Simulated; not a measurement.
**A barrier at the coupled-cluster level**

Start structure (C₂H₈AlNO, singlet), relaxed at PBE0-D4/def2-TZVP:

```xyz
13
angstrom
Al -0.8457 -0.5839 0.3400
C 0.7356 0.4210 0.8810
C 1.5406 1.0384 -0.2632
N -1.2760 -0.7439 -1.3710
H -0.7405 -0.3362 -2.1203
O -1.8042 -1.3044 1.5461
H 0.4181 1.2005 1.5842
H 1.3730 -0.2439 1.4765
H 0.9395 1.7402 -0.8485
H 1.9066 0.2768 -0.9577
H 2.4147 1.5892 0.0973
H -2.0675 -1.2396 -1.7464
H -2.5943 -1.8143 1.3822
```

The step: C₂H₈AlNO ([CH3][CH2][Al]([NH2])[OH]) → AlNH₂O ([NH][Al][OH]) + C₂H₆ (CC); bonds formed: C2–H5; bonds broken: Al1–C2, N4–H5. Program: an electronic-structure code. Basis: def2-TZVPP and def2-QZVPP. Cores are frozen in the correlated methods. Extrapolation: Hartree–Fock as exp(−7.88 √X), correlation as X^−2.97. Energies below are by CCSD(T) at an estimated basis limit (MP2 extrapolated from triple and quadruple zeta, plus CCSD(T) − MP2 in triple zeta).

Question: What are the electronic barrier and the energy of the step, from the start structure to the end structure? (An estimate is asked for; the value comes from the calculation.)

Answer: By the calculation: Barrier 3.227 eV; step energy 2.696 eV (uphill); reverse barrier, their difference, 0.531 eV. Barrier and step energy count from the start structure, the reverse barrier from the end structure.

The saddle point: One imaginary mode of 1169i cm⁻¹.
```csv
pair,start (Å),saddle (Å),end (Å)
C2–H5,3.43,1.31,1.11
Al1–C2,1.95,2.15,2.55
N4–H5,1.01,1.51,2.80
```

Zero-point energy (harmonic, PBE0-D4): ZPE is 2.831 eV at the start and 2.699 eV at the saddle, so the barrier goes from 3.227 to 3.095 eV.

The T1 diagnostic stays at or below 0.018.

Labels in which every atom is bracketed show which atoms are joined, not bond orders.

For scale, one of the runs: CCSD(T)/def2-TZVPP, 278 basis functions, launched by `dft run in.yaml --threads 8 --pin off --events-out ev --progress --plain --max-ram 19148MiB`. Hardware: 8 CPU threads of a Oxide Virtual Turin-like, shared host. Wall time 120 s; peak host memory 7.9 GiB.
